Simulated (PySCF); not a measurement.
C$_{5}$H$_{16}$N$_{3}$Si, charge +1, triplet, at a GFN2-xTB geometry of the parent state (a state made from the parent by changing its charge; the spin is typed, not shown lowest); MP2/STO-3G run with PySCF.

Input for PySCF:
```python
from pyscf import gto, scf, mp

mol = gto.Mole()
mol.atom = '''
    C    -0.58603532    2.84199175   -0.30860513
    N    -0.77325389    1.45884864   -0.49758314
    Si   -0.31609404    0.18977654    0.48854006
    N    -0.99614097   -1.21302385   -0.25631308
    C    -2.27601054   -1.13612976   -0.89264503
    C    -0.69106025   -2.51509937    0.25636449
    N     1.42787167   -0.04160229    0.38868197
    C     2.03486924   -0.60846799   -0.77782973
    C     2.26430076    0.89217977    1.06958990
    H    -1.03280564    3.22133306    0.61865679
    H    -1.00804880    3.37977101   -1.16277992
    H     0.48553630    3.08491704   -0.26505166
    H    -0.50377803    0.17048094    1.95346205
    H    -3.09516787   -1.31053872   -0.18244848
    H    -2.34861457   -1.88699442   -1.68515268
    H    -2.38761198   -0.14248525   -1.31535587
    H    -1.43316647   -2.84431024    0.99642341
    H     0.28743743   -2.50214945    0.72777611
    H    -0.68498878   -3.24950187   -0.55665588
    H     2.86037887   -1.26862737   -0.48826881
    H     1.29058861   -1.18251521   -1.32089627
    H     2.44030214    0.16610693   -1.43958838
    H     1.77538119    1.22025957    1.98306097
    H     2.46947953    1.77831940    0.45142311
    H     3.22467401    0.43265941    1.32108733
'''
mol.basis = 'sto-3g'
mol.charge = 1
mol.spin = 2
mol.verbose = 4
mol.build()

mf = scf.UHF(mol)
mf.kernel()

pt = mp.MP2(mf)
pt.kernel()
print('E(MP2) = %.10f' % pt.e_tot)
```

Question: Write the output that PySCF gives for this input, abridged.

Answer: 
```
PySCF version 2.14.0

[INPUT] verbose = 4
[INPUT] num. atoms = 25
[INPUT] num. electrons = 80
[INPUT] charge = 1
[INPUT] spin (= nelec alpha-beta = 2S) = 2
[INPUT] symmetry False subgroup None
[INPUT] Mole.unit = angstrom
[INPUT] Symbol           X                Y                Z      unit          X                Y                Z       unit  Magmom
[...]
nuclear repulsion = 601.433714263879
number of shells = 45
number of NR pGTOs = 195
number of NR cGTOs = 65
basis = sto-3g
ecp = {}

******** <class 'pyscf.scf.uhf.UHF'> ********
method = UHF
initial guess = minao
damping factor = 0
level_shift factor = 0
DIIS = <class 'pyscf.scf.diis.CDIIS'>
diis_start_cycle = 1
diis_space = 8
diis_damp = 0
SCF conv_tol = 1e-09
SCF conv_tol_grad = None
SCF max_cycles = 50
direct_scf = True
direct_scf_tol = 1e-13
number electrons alpha = 41  beta = 39
Set gradient conv threshold to 3.16228e-05
init E= -644.797089541782

cycle= 1 E= -642.756150135621  delta_E= 2.04  |g|= 0.432  |ddm|= 4.23
cycle= 2 E= -642.899674312344  delta_E= -0.144  |g|= 0.298  |ddm|= 1.07
cycle= 3 E= -642.963561723531  delta_E= -0.0639  |g|= 0.0814  |ddm|= 0.457
cycle= 4 E= -642.981372217998  delta_E= -0.0178  |g|= 0.0439  |ddm|= 0.283
cycle= 5 E= -642.987970388201  delta_E= -0.0066  |g|= 0.0348  |ddm|= 0.169
cycle= 6 E= -642.993833159532  delta_E= -0.00586  |g|= 0.0351  |ddm|= 0.169
cycle= 7 E= -642.993209248402  delta_E= 0.000624  |g|= 0.0351  |ddm|= 0.0184
cycle= 8 E= -642.999972780376  delta_E= -0.00676  |g|= 0.0316  |ddm|= 0.206
cycle= 9 E= -643.00599188796  delta_E= -0.00602  |g|= 0.0493  |ddm|= 0.504
cycle= 10 E= -643.006603826242  delta_E= -0.000612  |g|= 0.0185  |ddm|= 0.236
cycle= 11 E= -643.007615947956  delta_E= -0.00101  |g|= 0.0164  |ddm|= 0.0823
cycle= 12 E= -643.00835338552  delta_E= -0.000737  |g|= 0.00732  |ddm|= 0.0819
cycle= 13 E= -643.008591198248  delta_E= -0.000238  |g|= 0.0098  |ddm|= 0.0715
cycle= 14 E= -643.008974572704  delta_E= -0.000383  |g|= 0.00702  |ddm|= 0.0695
cycle= 15 E= -643.009224518551  delta_E= -0.00025  |g|= 0.00521  |ddm|= 0.0935
cycle= 16 E= -643.009287505145  delta_E= -6.3e-05  |g|= 0.00117  |ddm|= 0.0454
cycle= 17 E= -643.009290499139  delta_E= -2.99e-06  |g|= 0.000189  |ddm|= 0.00834
cycle= 18 E= -643.009290658327  delta_E= -1.59e-07  |g|= 8.81e-05  |ddm|= 0.00251
cycle= 19 E= -643.009290674871  delta_E= -1.65e-08  |g|= 4.01e-05  |ddm|= 0.000364
cycle= 20 E= -643.00929067886  delta_E= -3.99e-09  |g|= 1.28e-05  |ddm|= 0.000195
cycle= 21 E= -643.00929067925  delta_E= -3.9e-10  |g|= 4.66e-06  |ddm|= 5.47e-05
Extra cycle  E= -643.009290679287  delta_E= -3.68e-11  |g|= 2.91e-06  |ddm|= 1.11e-05
converged SCF energy = -643.009290679287  <S^2> = 2.024185  2S+1 = 3.0160802

******** <class 'pyscf.mp.ump2.UMP2'> ********
nocc = (np.int64(41), np.int64(39)), nmo = (65, 65)
E(UMP2) = -643.417940653461  E_corr = -0.408649974174399
E(SCS-UMP2) = -643.454004849287  E_corr = -0.444714169999959
E_corr(same-spin) = -0.052691306549215
E_corr(oppo-spin) = -0.355958667625184
E(MP2) = -643.4179406535
```
